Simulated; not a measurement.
`[CH3][Zn][CH]1B[SiH2]1`. Charge 0, multiplicity 1. The geometry is a stationary point of PBE0-D4/def2-TZVP. It is one conformer, not always the lowest.

```xyz
12

C    -0.362    2.468    0.600
Zn   -0.387    0.563    0.256
C    -0.664   -1.377   -0.003
B     0.388   -2.231    0.567
Si    0.900   -1.374   -1.094
H    -0.506    3.028   -0.326
H     0.600    2.758    1.029
H    -1.150    2.747    1.301
H    -1.747   -1.501   -0.035
H     0.528   -3.123    1.338
H     1.482    0.010   -1.176
H     0.918   -1.968   -2.457
```

**Question.** What is the dipole moment at B3LYP/def2-TZVPP? (Best estimate.)

**Answer.** The calculation gave: 1.45 D, with components (-0.88, 1.15, -0.14) D in this frame, pointing from negative to positive charge.

**Question.** And with PBE, r2SCAN, ωB97M-V? (Best estimate.)

**Answer.** The program gave: PBE 1.63 D, r2SCAN 1.56 D, ωB97M-V 1.38 D.

**Question.** Give the Mulliken charges with B3LYP, PBE, r2SCAN in def2-TZVPP. (An estimate is asked.)

**Answer.** Computed: 
| atom | B3LYP | PBE | r2SCAN |
| --- | --- | --- | --- |
| C1 | -0.45 | -0.43 | -0.36 |
| Zn2 | 0.25 | 0.17 | 0.27 |
| C3 | -0.12 | -0.03 | -0.14 |
| B4 | -0.07 | -0.08 | -0.09 |
| Si5 | 0.06 | 0.00 | 0.12 |
| H6 | 0.10 | 0.11 | 0.08 |
| H7 | 0.10 | 0.11 | 0.08 |
| H8 | 0.10 | 0.11 | 0.07 |
| H9 | 0.13 | 0.12 | 0.11 |
| H10 | 0.05 | 0.03 | 0.02 |
| H11 | -0.08 | -0.05 | -0.08 |
| H12 | -0.07 | -0.06 | -0.08 |

B3LYP here is the variant with VWN-RPA as its local correlation; programs differ in this.

Wall-clock times of runs on this molecule (12 atoms): PBE0-D4/def2-TZVPP single point, 3.5 s; B97M-V/def2-TZVPP single point, 7.5 s; wB97M-V/def2-TZVPP single point, 11 s; PBE0-D4/def2-TZVP relaxation, 96 s; PBE0-D4/def2-TZVP vibrational analysis, 2.9 min. They ran on 4 threads of Intel Xeon Platinum 8488C. The hosts were shared, and the program was a development build.
